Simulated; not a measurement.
Ionisation ladder of arsenic, from As to As21+. Each ion is in the ground configuration listed by NIST, and IE = E(next ion) - E(this ion). Calculated with a radial shooting solver on a logarithmic mesh with Libxc functionals: Dirac Kohn-Sham, relativistic LDA (MacDonald-Vosko exchange, VWN5 correlation), spin-unpolarised, spherical densities, finite nucleus; open shells fill j = l - 1/2 first; Fermi nuclear charge, rms radius 4.0968 fm.

| species | configuration | E (hartree) | IE, Delta-SCF (eV) | -e(HOMO) (eV) | HOMO | IE, NIST (eV) | kind | error (eV) |
|---|---|---|---|---|---|---|---|---|
| As | [Ar] 3d10 4s2 4p3 | -2255.72280 | 9.146 | 5.191 | 4p3/2 | 9.789 | exp. | -0.642 |
| As+ | [Ar] 3d10 4s2 4p2 | -2255.38667 | 18.344 | 13.682 | 4p1/2 | 18.589 | exp. | -0.245 |
| As2+ | [Ar] 3d10 4s2 4p1 | -2254.71254 | 28.312 | 23.179 | 4p1/2 | 28.35 | exp. | -0.037 |
| As3+ | [Ar] 3d10 4s2 | -2253.67210 | 51.062 | 44.812 | 4s1/2 | 50.2 | exp. | +0.912 |
| As4+ | [Ar] 3d10 4s1 | -2251.79560 | 63.724 | 57.379 | 4s1/2 | 62.8 | exp. | +0.954 |
| As5+ | [Ar] 3d10 | -2249.45380 | 121.65 | 107.27 | 3d5/2 | 121.2 | exp. | +0.5 |
| As6+ | [Ar] 3d9 | -2244.98336 | 151.82 | 136.38 | 3d5/2 | 147 | theory | +4.8 |
| As7+ | [Ar] 3d8 | -2239.40400 | 184.04 | 167.60 | 3d5/2 | 180 | theory | +4.0 |
| As8+ | [Ar] 3d7 | -2232.64069 | 218.19 | 200.80 | 3d5/2 | 213 | theory | +5.2 |
| As9+ | [Ar] 3d6 | -2224.62234 | 254.19 | 235.89 | 3d5/2 | 247 | theory | +7.2 |
| As10+ | [Ar] 3d5 | -2215.28089 | 291.98 | 272.80 | 3d5/2 | 296 | theory | -4.0 |
| As11+ | [Ar] 3d4 | -2204.55078 | 332.65 | 312.55 | 3d3/2 | 333 | theory | -0.3 |
| As12+ | [Ar] 3d3 | -2192.32599 | 373.98 | 353.04 | 3d3/2 | 375 | theory | -1.0 |
| As13+ | [Ar] 3d2 | -2178.58232 | 416.95 | 395.20 | 3d3/2 | 418 | theory | -1.0 |
| As14+ | [Ar] 3d1 | -2163.25955 | 461.52 | 438.97 | 3d3/2 | 460 | theory | +1.5 |
| As15+ | [Ar] | -2146.29907 | 588.15 | 566.87 | 3p3/2 | 588 | semi-emp. | +0.5 |
| As16+ | [Ne] 3s2 3p5 | -2124.68502 | 631.23 | 609.56 | 3p3/2 | 629 | semi-emp. | +2.4 |
| As17+ | [Ne] 3s2 3p4 | -2101.48776 | 675.08 | 653.03 | 3p3/2 | 673 | semi-emp. | +2.2 |
| As18+ | [Ne] 3s2 3p3 | -2076.67918 | 719.63 | 697.24 | 3p3/2 | 729 | semi-emp. | -9.3 |
| As19+ | [Ne] 3s2 3p2 | -2050.23345 | 773.16 | 750.23 | 3p1/2 | 774 | semi-emp. | -0.8 |
| As20+ | [Ne] 3s2 3p1 | -2021.82029 | 819.31 | 796.18 | 3p1/2 | 814 | semi-emp. | +5.3 |
| As21+ | [Ne] 3s2 | -1991.71108 | 912.55 | 890.37 | 3s1/2 | 912 | semi-emp. | +0.8 |

Reference values: NIST Atomic Spectra Database (exp. = measured, semi-emp. = semi-empirical, theory = theoretical value adopted there). Errors are taken from the NIST values before rounding. The ionisation energy per charge of the ion left behind rises most, in proportion, at As5+ ([Ar] 3d10), from 12.745 to 20.274 eV. Against the entries that are not theoretical the mean signed error is -0.3 % and the largest -6.6 %. Spin polarisation and multiplet splitting are left out, so open shells lie too high by an amount that depends on their filling.

Beside tabulated values, note that spin-unpolarised runs miss the spin-polarisation part of the exchange energy of open shells.

Cost: 23 timed runs behind this needed 0.04 to 0.1 s of wall time each (median 0.07 s), on one thread (processor not recorded).
